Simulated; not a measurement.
C2H8BNO, singlet: a relaxation.

in.yaml

```yaml
crystal:
  periodic: [false, false, false]
  atoms:
    - {symbol: B, position_ang: [-0.904069, 0.663996, 1.126894]}
    - {symbol: N, position_ang: [0.154277, 0.109872, 0.117891]}
    - {symbol: C, position_ang: [0.425499, -1.318594, 0.168688]}
    - {symbol: C, position_ang: [0.108181, 0.636176, -1.237667]}
    - {symbol: O, position_ang: [-0.153066, 1.363922, 1.930327]}
    - {symbol: H, position_ang: [0.646296, 0.852571, 1.039202]}
    - {symbol: H, position_ang: [-2.077552, 0.434806, 1.073085]}
    - {symbol: H, position_ang: [-0.357592, -1.891626, -0.339620]}
    - {symbol: H, position_ang: [1.382305, -1.539910, -0.311996]}
    - {symbol: H, position_ang: [0.477132, -1.645688, 1.208556]}
    - {symbol: H, position_ang: [-0.691727, 0.166994, -1.820752]}
    - {symbol: H, position_ang: [1.058536, 0.454837, -1.747036]}
    - {symbol: H, position_ang: [-0.068121, 1.712744, -1.207673]}
basis:
  gaussian: {orbitals: def2-SVPD}
hamiltonian: {xc: {name: CAM-B3LYP}, dispersion: d4}
relax: {f_tol: 0.03, max_steps: 60, escape_saddle: true}
```

Run by:

```bash
dft run in.yaml --threads 8 --pin off --events-out ev --progress --plain --max-ram 19148MiB
```

What the program printed:

```
Error: invalid value for `relax.escape_saddle`: a Gaussian basis doesn't support `true`; leave it out, and run phonons on the result
```

Hardware: 8 CPU threads of an Intel Xeon Platinum 8488C, shared host. Wall time about 0.05 s.


The program refused the input.